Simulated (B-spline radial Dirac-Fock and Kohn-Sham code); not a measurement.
# No⁶⁶⁺: scattering cross sections and density moments

System: the No⁶⁶⁺ ion in the configuration [Ar] 3d10 4s2 4p6.

Method: configuration-average Dirac-Fock orbitals. Computed with an atomic code on a B-spline grid.

```
Sum of ⟨r⟩                          : 4.659 bohr
Sum of ⟨r²⟩                         : 0.9415 bohr²
Sum of ⟨1/r⟩                        : 804.45 per bohr
Langevin diamagnetic susceptibility : -0.746 × 10⁻⁶ cm³/mol
Lamb shielding (α²/3)Σ⟨1/r⟩         : 14280 ppm
```

Coherent scattering is the Thomson cross section weighted by f₀², without anomalous dispersion; incoherent scattering is Klein-Nishina weighted by S. The Lamb formula is the non-relativistic shielding expression. Electron correlation is left out. A dash stands where the photon energy is too low for the impulse approximation behind that column.

```
hν (keV)  coherent (b)  incoherent (b)  incoherent per electron (b)
       1         861.1               –                            –
       5         835.9               –                            –
      10         766.1               –                            –
 17.4793         624.7               –                            –
      30         418.6           5.478                        0.152
      50         239.7           8.114                        0.225
     200         29.70           11.58                        0.322
     500         5.927           9.579                        0.266
```

Incoherent scattering overtakes coherent scattering between 200 and 500 keV.
